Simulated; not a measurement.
Kinetic energies: the exact non-interacting value of the Kohn-Sham orbitals and orbital-free approximations, as 100 (|E| - |E exact|)/|E exact|, negative where the magnitude is too small. Species: Am [Rn] 5f7 7s2; P4+ [Ne] 3s1; Mg2+ [Ne]; U59+ [Ar] 3d10 4s2 4p3. All-electron calculation, non-relativistic Kohn-Sham, LDA (Slater exchange, Perdew-Wang correlation), spin-polarised, spherical densities, point nucleus. Program: a radial shooting solver on a logarithmic mesh with Libxc functionals. Every spin shell is full or empty, so the densities are truly spherical. Functionals are evaluated on that one density, not self-consistently.

functional,Am,P4+,Mg2+,U59+
exact (hartree),27682.5,335.228,197.727,22816.2
Thomas-Fermi,-4.35,-7.41,-7.93,-4.94
von Weizsacker,-66.61,-37.24,-33.56,-61.42
TF + vW/5,+2.32,+5.14,+5.36,+2.78
LC94,+0.04,+0.22,+0.07,+0.07
revAPBEK,+0.18,+0.72,+0.62,+0.26
Perdew 92,-0.64,-0.42,-0.53,-0.64
Pearson,-0.78,-1.62,-1.99,-0.89
LKT,+14.92,+32.06,+34.30,+17.68
PG1,+11.61,+26.11,+28.08,+13.89
DePristo-Kress,-0.19,+0.15,-0.03,-0.13
Ernzerhof,-0.45,+0.30,+0.30,-0.38

Cost: 4 timed runs behind this needed 0.1 to 0.33 s of wall time each, on one thread (processor not recorded).
